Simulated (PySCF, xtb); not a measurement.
Se(OMe)(SeH) (CH4OSe2), SMILES [Se](OC)[SeH].

GFN2-xTB (xtb) at its own geometry gives an orbital gap of 3.63 eV and a dipole moment of 2.34 D.

Geometry optimised at PBE0-D3(BJ)/def2-SVP. This is a generated structure with no PubChem entry under its InChIKey; it may be hypothetical. Other conformers were not sampled.

Q: What does PBE/def2-TZVP run with PySCF give? (An estimate is asked for; the answer gives what the named calculation found.)

A: gap 3.40 eV (levels -5.60 and -2.20 eV), dipole 1.76 D.
